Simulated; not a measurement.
Reactions of `[CH3][GaH][O]CO`.

Isolated molecules relaxed with PBE0-D4/def2-TZVP; ΔE leaves out vibrations. CCSD(T)/CBS adds triple-zeta CCSD(T) − MP2 to the extrapolated MP2 energy (def2 sets, frozen cores). This one scheme is used for every species. Functionals use def2-TZVPP. B3LYP here is the variant with VWN-RPA as its local correlation; programs differ in this. For Ga outer-core shells are correlated without core-valence functions, which leaves a few kJ/mol of doubt a bond. Scalar relativity is left out up to krypton. Each species was taken in one conformer, which may not be the lowest. Close contacts that the SMILES don't draw, and that count in the energies: O···Ga 2.20 Å in `[CH3][GaH][O]CO`; S···Ga 2.67 Å in `[CH3][GaH][CH2]S`.

```json
{"reaction": "`[CH3][GaH][O]CO` + `BC[SiH2]F` → `B[CH2][GaH][CH3]` + `OCO[SiH2]F`", "CCSD/CBS(def2) (eV)": "-0.38", "B3LYP-D4 (eV)": "-0.40", "CCSD(T)/CBS(def2) (eV)": "-0.37"}
{"reaction": "`[CH3][GaH][O]CO` + ethanol → `[CH3][GaH][CH3]` + `OCOCO`", "CCSD/CBS(def2) (eV)": "1.05", "B3LYP-D4 (eV)": "1.00", "CCSD(T)/CBS(def2) (eV)": "1.05"}
{"reaction": "`[CH3][GaH][O]CO` + CH₃SH → `[CH3][GaH][CH2]S` + `OCO`", "CCSD/CBS(def2) (eV)": "0.81", "B3LYP-D4 (eV)": "0.83", "CCSD(T)/CBS(def2) (eV)": "0.80"}
{"reaction": "`[CH3][GaH][O]CO` + `O=CSS` → `[CH3][GaH][S]S` + `O=COCO`", "CCSD/CBS(def2) (eV)": "-0.60", "B3LYP-D4 (eV)": "-0.59", "CCSD(T)/CBS(def2) (eV)": "-0.56"}
{"reaction": "`[CH3][GaH][O]CO` + `C=O` → `[CH3][GaH][CH]=O` + `OCO`", "CCSD/CBS(def2) (eV)": "1.05", "B3LYP-D4 (eV)": "0.99", "CCSD(T)/CBS(def2) (eV)": "1.06"}
{"reaction": "`[CH3][GaH][O]CO` + HCl → `[CH3][GaH][Cl]` + `OCO`", "CCSD/CBS(def2) (eV)": "-0.62", "B3LYP-D4 (eV)": "-0.65", "CCSD(T)/CBS(def2) (eV)": "-0.58"}
{"reaction": "`[CH3][GaH][O]CO` + `NCS` → `[CH3][GaH][SH]` + `NCOCO`", "CCSD/CBS(def2) (eV)": "-0.15", "B3LYP-D4 (eV)": "-0.20", "CCSD(T)/CBS(def2) (eV)": "-0.12"}
{"reaction": "`[CH3][GaH][O]CO` + `B[SiH2]N` → `[BH2][GaH][CH3]` + `N[SiH2]OCO`", "CCSD/CBS(def2) (eV)": "-0.39", "B3LYP-D4 (eV)": "-0.39", "CCSD(T)/CBS(def2) (eV)": "-0.35"}
{"reaction": "`[CH3][GaH][O]CO` + `[SiH3]BB1CC1` → `[CH3][GaH][B]1CC1` + `OCOB[SiH3]`", "CCSD/CBS(def2) (eV)": "-0.30", "B3LYP-D4 (eV)": "-0.24", "CCSD(T)/CBS(def2) (eV)": "-0.26"}
```

Largest T1 diagnostic: 0.017, for `O=CSS`.

Wall times of runs on species here (2 to 13 atoms): PBE0-D4/def2-TZVPP single point (26 runs), 0.2 to 6 s each on 2 to 4 threads; B3LYP-D4/def2-TZVPP single point (26 runs), 0.25 to 9 s each on 2 to 4 threads; PBE0-D4/def2-TZVP relaxation (26 runs), 0.65 s to 4.2 min each on 2 to 4 threads; CCSD(T)/def2-TZVPP single point (26 runs), 0.25 s to 6.7 min each on 2 to 4 threads, plus one NVIDIA H100 GPU for one of the runs; PBE0-D4/def2-TZVP vibrational analysis (18 runs), 1.5 s to 4.2 min each on 2 to 4 threads. They ran on various AMD EPYC, Arm Neoverse and Intel Xeon processors (where recorded). Some hosts and some GPUs were shared, and the program was a development build.
